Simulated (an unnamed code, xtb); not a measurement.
# Isomers of C3H11BSi in order of energy

5 gas-phase structures of C3H11BSi, from a drawn sample of its isomers (lower ones may exist). Each was relaxed with GFN2-xTB; where two conformers were screened, the lower at r2SCAN-D4/def2-SVP is listed:

A. `B[C@@H](C)[SiH2]C`, a singlet
B. `B[Si@@H](C)CC`, a singlet
C. `BC[SiH2]CC`, a singlet
D. `BC[SiH](C)C`, a singlet
E. `B[Si](C)(C)C`, a singlet

Problem. Estimate their order in r2SCAN-D4/def2-SVP energy at these geometries, lowest first.

Solution. Calculated order at r2SCAN-D4/def2-SVP: D (0.0), C (11.9), A (12.5), E (14.8), B (26.0) kcal/mol. Less than 1 kcal/mol parts C and A, so the order within that pair means little.

Energies above the lowest of each column, in kcal/mol; the last columns are at B3LYP-D3(BJ)/def2-SVP geometries and were run for some of them only (a dash: not run or not comparable):

```csv
structure,GFN2-xTB,HF/STO-3G,r2SCAN-D4/def2-SVP,B3LYP-D3(BJ)/def2-SVP,CCSD(T)/def2-SVP + ΔMP2/def2-TZVPP
D,3.4,0.0,0.0,0.0,0.0
C,0.0,12.1,11.9,10.8,12.4
A,0.3,13.6,12.5,11.5,12.8
E,17.8,8.5,14.8,13.5,12.9
B,14.0,21.0,26.0,–,–
```

CCSD(T)/def2-SVP + ΔMP2/def2-TZVPP puts D lowest of those it was run on; GFN2-xTB picks C. Flexible structures stand in one conformer each, not always the lowest. E keeps a small imaginary mode. Frequencies (GFN2-xTB) were run for A, C, D, E alone. ΔMP2 is the change of the MP2 energy from the smaller to the larger basis.

Over these structures GFN2-xTB departs from r2SCAN-D4/def2-SVP by 7.3 kcal/mol on average once a common shift is removed. The r2SCAN-D4/def2-SVP energy: about 1.2 s on a shared host (unnamed code).

Hardware used for the timed runs behind this: 2 threads of Intel Xeon 6975P-C (Granite Rapids). The machines were shared with other jobs. The unnamed code was a development build.
